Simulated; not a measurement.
Problem. Coulomb parameter of the 3d shell of the zinc ion Zn2+ in the model configuration [Ar] 3d8 4p2, as a second difference U = [E(n + 0.5) + E(n - 0.5) - 2 E(n)] / (0.5)^2 with all orbitals relaxed. "Bare": the charge of the atom changes with n. "Screened": the 4p shell takes up the change at fixed total charge, which measures U(3d,3d) + U(4p,4p) - 2 U(3d,4p). Method: Dirac Kohn-Sham, PBE, spin-unpolarised, spherical densities, point nucleus; open shells are shared between the two j in proportion to 2j + 1; computed with a radial shooting solver on a logarithmic mesh with Libxc functionals. Estimate both.

Solution. U(bare) = 20.705 eV, U(screened by 4p) = 7.357 eV.

Timing: 5 timed runs behind this needed 0.1 to 0.11 s of wall time each (median 0.11 s), on one thread (processor not recorded).
